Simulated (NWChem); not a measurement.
```csv
,SMILES,formula,geometry optimised at
A,[F][La]([F])[F],LaF3,PBE0/def2-SVP
B,[GeH][F],"GeHF, singlet",PBE0/def2-SVP
C,[AuH]<-[C-]#[O+],CHAuO,PBE0/def2-SVP
D,[F][Y]([F])[F],YF3,PBE0/def2-SVP
```

Rank by vertical ionisation energy (ΔSCF), lowest first, as NWChem gives it at PBE/def2-SVP; def2 core potentials past Kr.

B (9.59 eV), C (10.11 eV), A (11.10 eV), D (11.90 eV)
